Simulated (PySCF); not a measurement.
**SMILES N[PH2+]c1ccsc1, [C$_{4}$H$_{7}$NPS]+, charge +1**

Geometry:
| atom | x (Å) | y (Å) | z (Å) |
| --- | --- | --- | --- |
| N1 | -2.177 | -0.536 | 0.581 |
| P2 | -1.387 | 0.243 | -0.619 |
| C3 | 0.340 | 0.257 | -0.247 |
| C4 | 1.008 | -0.851 | 0.350 |
| C5 | 2.330 | -0.606 | 0.513 |
| S6 | 2.787 | 0.952 | -0.049 |
| C7 | 1.195 | 1.303 | -0.521 |
| H8 | -1.955 | -0.286 | 1.539 |
| H9 | -3.157 | -0.768 | 0.458 |
| H10 | -1.720 | -0.474 | -1.749 |
| H11 | -1.805 | 1.540 | -0.877 |
| H12 | 0.518 | -1.766 | 0.632 |
| H13 | 3.069 | -1.257 | 0.936 |
| H14 | 0.953 | 2.247 | -0.969 |

Total charge +1.

The calculation used GIAO revPBE/MINI magnetisability, rotational g tensor and spin-rotation constants, non-relativistic, gas phase in PySCF. Geometry: GFN2-xTB.

For an ion the centre-of-mass motion in the field is neglected.

Q: Give the nuclear spin-rotation constants along the inertial axes (H = +C I·J) beside the isotropic shieldings.

A: Rotational constants 5.2335, 1.0383, 0.9018 GHz. A star marks the isotopologue with that one atom substituted, in its own axes.
```
atom  isotope  Caa (kHz)  Cbb (kHz)  Ccc (kHz)  mean (kHz)  σ (ppm)
  N1      14N     -0.159      0.029     -0.004      -0.044    323.0
  P2      31P      2.758      0.645      0.596       1.333    701.5
  H8       1H     -0.797     -0.141     -0.046      -0.328     29.3
  H9       1H     -0.174     -0.158     -0.137      -0.157     29.2
 H10       1H     -0.595     -0.156      0.005      -0.249     24.4
 H11       1H     -0.683     -0.006     -0.105      -0.265     24.5
 H12       1H     -0.372      0.008     -0.123      -0.163     22.8
 H13       1H     -0.283      0.011     -0.129      -0.134     22.0
 H14       1H     -0.644      0.076     -0.138      -0.235     22.6
  C3     13C*      1.406      0.157      0.073       0.545    143.5
  C4     13C*      1.326      0.315      0.069       0.570    113.7
  C5     13C*      1.604      0.322      0.076       0.667     98.8
  S6     33S*      1.762      0.373      0.162       0.765    410.3
  C7     13C*      1.471      0.366      0.075       0.637     95.8
```
For the geometry as given, no vibrational averaging.

Run time: the PySCF run behind this (14 atoms in its input) took 15 s (wall time) on one thread of Arm Neoverse N1, with a peak memory of 0.35 GiB. The host was shared, so the time is rough.
